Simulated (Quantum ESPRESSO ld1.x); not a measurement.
Results of a calculation; reference values are marked as such.
Question: The mean radii <r> (bohr) of the occupied orbitals of an atom or ion are listed with their occupations. Code: ld1.x of Quantum ESPRESSO 7.5. Model: Dirac Kohn-Sham, LDA (Slater exchange, Perdew-Zunger correlation), spin-unpolarised, spherical densities, point nucleus.

orbital  occ.      <r>
1s1/2       2  0.01343
2s1/2       2  0.05558
2p1/2       2  0.04495
2p3/2       4  0.05532
3s1/2       2   0.1448
3p1/2       2   0.1359
3p3/2       4   0.1546
3d3/2       4   0.1332
3d5/2       6   0.1387
4s1/2       2   0.3143
4p1/2       2   0.3123
4p3/2       4   0.3492
4d3/2       4   0.3451
4d5/2       6   0.3561
4f5/2       6   0.3434
4f7/2       8   0.3487
5s1/2       2   0.6459
5p1/2       2   0.6685
5p3/2       4   0.7406
5d3/2       4   0.8058
5d5/2       6   0.8276

Name the element and its charge. Open shells, if any, are shared by 2j + 1.

Answer: Z = 93, neptunium, charge +15: Np15+ in [Xe] 4f14 5d10. The 1s radius gives Z: for a bare nucleus <r> = (2 gamma + 1)/(2Z) with gamma = sqrt(1 - (Z/c)^2), 0.01327 bohr for Z = 93, and screening makes it slightly larger (0.01343 here). The occupations add up to 78, and the charge is Z minus that.

The calculation behind this took 1.6 s of wall time on one thread (processor not recorded).
